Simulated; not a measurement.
## Relative stability

The two ends of one reaction step of C₂H₈AlCl, closed shell (PBE0-D4/def2-TZVP).

A:

| atom | x (Å) | y (Å) | z (Å) |
| --- | --- | --- | --- |
| Al1 | -0.2227 | 1.3085 | 0.1452 |
| H2 | 1.0158 | 1.9690 | 0.8703 |
| C3 | -0.2197 | 0.6168 | -1.6674 |
| Cl4 | -2.0797 | 1.5061 | 1.1371 |
| H5 | 1.1275 | -0.5248 | 1.1800 |
| C6 | 0.4327 | -1.3694 | 1.1187 |
| H7 | 0.7626 | 0.2332 | -1.9561 |
| H8 | -0.9568 | -0.1789 | -1.7999 |
| H9 | -0.4775 | 1.4144 | -2.3727 |
| H10 | 0.6109 | -1.9971 | 1.9913 |
| H11 | 0.6188 | -1.9302 | 0.2047 |
| H12 | -0.6119 | -1.0475 | 1.1489 |

B:

```xyz
12
angstrom
Al -0.5277 0.1784 0.1785
H 1.2695 1.5985 0.9819
C -0.2757 0.5843 -1.7053
Cl -1.7092 1.5392 1.2984
H 1.6957 1.0290 0.7366
C -0.0048 -1.4707 1.0644
H 0.6235 0.1125 -2.1115
H -1.1250 0.2139 -2.2895
H -0.2117 1.6606 -1.8836
H 0.1744 -1.3193 2.1318
H 0.8935 -1.9103 0.6214
H -0.8027 -2.2161 0.9770
```

Basis: def2-TZVPP; cores frozen in the correlated methods. B3LYP uses VWN-RPA correlation.

Question: Which structure is lower at CCSD(T), and by how much? (Judge from chemistry; the value comes from the calculation.)

Answer: The calculation gives: A, by 6.23 kcal/mol (electronic energy, against the other). By their contacts, A is a complex of CH₄AlCl ([CH3][AlH][Cl]) + CH₄ and B is a complex of C₂H₆AlCl ([CH3][Al]([CH3])[Cl]) + H₂.

All methods give the same order:

| method | E(B) − E(A) (kcal/mol) |
| --- | --- |
| SPW92 | 5.50 |
| PBE-D4 | 5.25 |
| BLYP-D4 | 5.80 |
| r2SCAN-D4 | 5.41 |
| B97M-V | 9.04 |
| PBE0-D4 | 5.95 |
| B3LYP-D4 | 6.41 |
| r2SCAN0-D4 | 5.93 |
| BHLYP-D4 | 7.45 |
| CAM-B3LYP-D4 | 6.84 |
| wB97X-V | 6.51 |
| wB97M-V | 5.86 |
| B2PLYP | 6.28 |
| PBE-QIDH | 6.01 |
| RPA on PBE | 6.69 |
| HF | 9.91 |
| MP2 | 5.14 |
| CCSD | 6.86 |
| CCSD(T) | 6.23 |

The T1 diagnostic stays at or below 0.009.

Labels in which every atom is bracketed show which atoms are joined, not bond orders.

For scale, one of the runs: CCSD(T)/def2-TZVPP, 258 basis functions, launched by `dft run in.yaml --threads 4 --pin off --events-out ev --progress --plain --max-ram 9574MiB`. Hardware: 4 CPU threads of an Arm Neoverse V1, shared host. Wall time 120 s; peak host memory 5.6 GiB.
